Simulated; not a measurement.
Reactions of `C=CCCCCCC`.

Isolated molecules relaxed with PBE0-D4/def2-TZVP; ΔE leaves out vibrations. CBS: MP2 limit from def2 TZ/QZ plus the TZ coupled-cluster correction, frozen cores. This one scheme is used for every species. DFT in def2-TZVPP. For Ga outer-core shells are correlated without core-valence functions, which leaves a few kJ/mol of doubt a bond. Scalar relativity is left out up to krypton. Each species was taken in one conformer, which may not be the lowest.

```json
{"reaction": "`C=CCCCCCC` + H₂O → `C=CCCO` + `CCCC`", "PBE0-D4 (kJ/mol)": "38", "ωB97X-V (kJ/mol)": "35", "ωB97M-V (kJ/mol)": "37", "CCSD/CBS(def2) (kJ/mol)": "45", "CCSD(T)/CBS(def2) (kJ/mol)": "47"}
{"reaction": "`C=CCCCCCC` + `OCF` → `CCCOCF` + `C=CCCC`", "PBE0-D4 (kJ/mol)": "28", "ωB97X-V (kJ/mol)": "24", "ωB97M-V (kJ/mol)": "27", "CCSD/CBS(def2) (kJ/mol)": "30", "CCSD(T)/CBS(def2) (kJ/mol)": "31"}
{"reaction": "`C=CCCCCCC` + `[NH2][Ga]([NH2])[OH]` → `C[O][Ga]([NH2])[NH2]` + `C=CCCCCC`", "PBE0-D4 (kJ/mol)": "57", "ωB97X-V (kJ/mol)": "55", "ωB97M-V (kJ/mol)": "58", "CCSD/CBS(def2) (kJ/mol)": "62", "CCSD(T)/CBS(def2) (kJ/mol)": "62"}
{"reaction": "`C=CCCCCCC` + `CCO` → `CCCCCCCO` + `C=CC`", "PBE0-D4 (kJ/mol)": "1", "ωB97X-V (kJ/mol)": "0", "ωB97M-V (kJ/mol)": "0", "CCSD/CBS(def2) (kJ/mol)": "0", "CCSD(T)/CBS(def2) (kJ/mol)": "1"}
{"reaction": "`C=CCCCCCC` + `NCS` → `CCNCS` + `C=CCCCC`", "PBE0-D4 (kJ/mol)": "12", "ωB97X-V (kJ/mol)": "11", "ωB97M-V (kJ/mol)": "13", "CCSD/CBS(def2) (kJ/mol)": "16", "CCSD(T)/CBS(def2) (kJ/mol)": "15"}
{"reaction": "`C=CCCCCCC` + CH₃SH → `CCCCCCCS` + `C=C`", "PBE0-D4 (kJ/mol)": "10", "ωB97X-V (kJ/mol)": "8", "ωB97M-V (kJ/mol)": "8", "CCSD/CBS(def2) (kJ/mol)": "7", "CCSD(T)/CBS(def2) (kJ/mol)": "6"}
{"reaction": "`C=CCCCCCC` + `OCF` → `C=CC(O)F` + `CCCCCC`", "PBE0-D4 (kJ/mol)": "-12", "ωB97X-V (kJ/mol)": "-14", "ωB97M-V (kJ/mol)": "-15", "CCSD/CBS(def2) (kJ/mol)": "-11", "CCSD(T)/CBS(def2) (kJ/mol)": "-11"}
{"reaction": "`C=CCCCCCC` + `CC=O` → `CCCCCCCC=O` + `C=C`", "PBE0-D4 (kJ/mol)": "15", "ωB97X-V (kJ/mol)": "12", "ωB97M-V (kJ/mol)": "12", "CCSD/CBS(def2) (kJ/mol)": "11", "CCSD(T)/CBS(def2) (kJ/mol)": "11"}
{"reaction": "`C=CCCCCCC` + CH₃SH → `CCSC` + `C=CCCCC`", "PBE0-D4 (kJ/mol)": "-4", "ωB97X-V (kJ/mol)": "-2", "ωB97M-V (kJ/mol)": "-2", "CCSD/CBS(def2) (kJ/mol)": "0", "CCSD(T)/CBS(def2) (kJ/mol)": "-2"}
{"reaction": "`C=CCCCCCC` + `BN` → `BNCC=C` + `CCCCC`", "PBE0-D4 (kJ/mol)": "22", "ωB97X-V (kJ/mol)": "23", "ωB97M-V (kJ/mol)": "24", "CCSD/CBS(def2) (kJ/mol)": "24", "CCSD(T)/CBS(def2) (kJ/mol)": "25"}
```

Largest T1 diagnostic: 0.014, for `CC=O`.

Wall-clock times of runs on species here (3 to 25 atoms): PBE0-D4/def2-TZVPP single point (27 runs), 0.2 to 15 s each on 2 to 4 threads, plus one NVIDIA H100 GPU for 9 of the runs; wB97X-V/def2-TZVPP single point (27 runs), 0.5 to 27 s each on 2 to 4 threads, plus one NVIDIA H100 GPU for 9 of the runs; PBE0-D4/def2-TZVP relaxation (27 runs), 0.8 s to 9 min each on 2 to 4 threads, plus one NVIDIA H100 GPU for 10 of the runs; PBE0-D4/def2-TZVP vibrational analysis (14 runs), 0.8 s to 8.5 min each on 2 to 4 threads. They ran on various AMD EPYC, Arm Neoverse and Intel Xeon processors (where recorded). Some hosts and some GPUs were shared, and the program was a development build.
